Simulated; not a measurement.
Trial structure: NbO2F, start shape: trigonal planar.

```xyz
4

Nb     0.0170     0.0294     0.0000
O      2.0253     0.0294     0.0000
O     -0.9872     1.7687     0.0000
F     -1.0551    -1.8275     0.0000
```
Charge 0, spin multiplicity 1.

The numbers are results of PBE0-D3(BJ)/def2-TZVP with def2 ECPs, restricted, not measurements.

After 7 energy evaluations the energy has fallen by 88.5 kcal/mol and the intended bonds are there, in a shape that is trigonal planar. The end point (C2v): first-order saddle, 146i cm⁻¹. The lowest imaginary mode moves mainly O2, O3, F4, Nb1. The symmetry of the start probably held the run here.
Displaced along the imaginary mode, the structure relaxes by a further 3.95 kcal/mol and now the bonds are those of the previous point, in a shape that is pyramidal, angles summing to 335° (now against before: sorted bond angles differing by up to 11°). The end point (Cs): minimum.

Final distances Nb1–O2 1.705 Å, Nb1–O3 1.705 Å, Nb1–F4 1.898 Å; angles at Nb1 107, 114, 114°.

Bonds are judged by distance (1.2 times the sum of covalent radii, 1.32 for bridging hydrogen, 1.5 where pieces are held stiffly; atoms across a flat four-ring of two O, N, S or halogen bridges, and doubly bridged s-block atoms, are not joined).
